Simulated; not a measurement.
Neutral radium, 88 electrons, occupied as [Rn] 5f2 (not the ground configuration).

All-electron calculation, scalar-relativistic Kohn-Sham, PBE, spin-polarised, spherical densities, point nucleus; open shells are filled with parallel spins first (spin-orbit coupling, left out, can overturn this in heavy ions). Program: a radial shooting solver on a logarithmic mesh with Libxc functionals.

Energy parts (Ry):
part                        energy
total                  -49947.9289
kinetic                 57793.7583
electron-nucleus      -125653.6286
Hartree                 18784.3676
exchange-correlation     -872.4262

Orbitals (lengths in bohr, moments of r in powers of bohr; r(max) is where P^2 peaks; r(90%) holds 90 % of the orbital's charge):
orbital  occ.  eigenvalue (Ry)  r(90%)       <r^4>    r(max)      <r>
1s up       1        -7662.039  0.0268   2.466e-07  0.008771  0.01455
1s down     1        -7662.040  0.0268   2.466e-07  0.008771  0.01455
2s up       1        -1408.276  0.0954  0.00003451   0.05161  0.06116
2s down     1        -1408.276  0.0954  0.00003451   0.05161  0.06116
2p up       3        -1186.003  0.0922  0.00003024   0.04364  0.05640
2p down     3        -1186.003  0.0922  0.00003024   0.04364  0.05640
3s up       1        -349.4972   0.232    0.001224    0.1458   0.1578
3s down     1        -349.4964   0.232    0.001224    0.1458   0.1578
3p up       3        -287.0858   0.241    0.001420    0.1476   0.1611
3p down     3        -287.0850   0.241    0.001420    0.1476   0.1611
3d up       5        -229.3747   0.226    0.001092    0.1204   0.1463
3d down     5        -229.3741   0.226    0.001092    0.1204   0.1463
4s up       1        -85.91807   0.492     0.02546    0.3258   0.3438
4s down     1        -85.91754   0.492     0.02546    0.3258   0.3438
4p up       3        -65.50772   0.533     0.03485    0.3463   0.3687
4p down     3        -65.50730   0.533     0.03485    0.3463   0.3687
4d up       5        -43.75930   0.569     0.04480    0.3502   0.3842
4d down     5        -43.75888   0.569     0.04480    0.3502   0.3842
4f up       7        -20.25370   0.605     0.05759    0.3080   0.3877
4f down     7        -20.25298   0.605     0.05758    0.3080   0.3877
5s up       1        -18.04374    1.03      0.5046    0.6885   0.7315
5s down     1        -18.04096    1.03      0.5044    0.6885   0.7314
5p up       3        -11.95642    1.18      0.8452    0.7653   0.8257
5p down     3        -11.95213    1.18      0.8445    0.7652   0.8255
5d up       5         -5.31351    1.46       1.986    0.8813   0.9965
5d down     5         -5.30680    1.46       1.982    0.8811   0.9961
5f up       2         -0.03890    15.0       20430     9.334    8.710
6s up       1         -2.81554    2.40       14.40     1.520    1.678
6s down     1         -2.80255    2.39       14.34     1.520    1.677
6p up       3         -1.47212    3.03       36.72     1.840    2.092
6p down     3         -1.45614    3.03       36.43     1.838    2.089

The highest occupied level is 5f up at -0.529 eV. Spin moment in Bohr magnetons: 2. Summed over all electrons, <r^2> = 258.2 bohr^2, which gives a Langevin (diamagnetic) susceptibility term of -205 x 10^-6 cm^3/mol. The density falls to 0.001 e/bohr^3 at r = 4.22 bohr.

Run on one thread of a shared host, so times are rough (Arm Neoverse N1): 0.65 s of CPU time, 0.65 s wall, 21 iterations on 2728 mesh points.
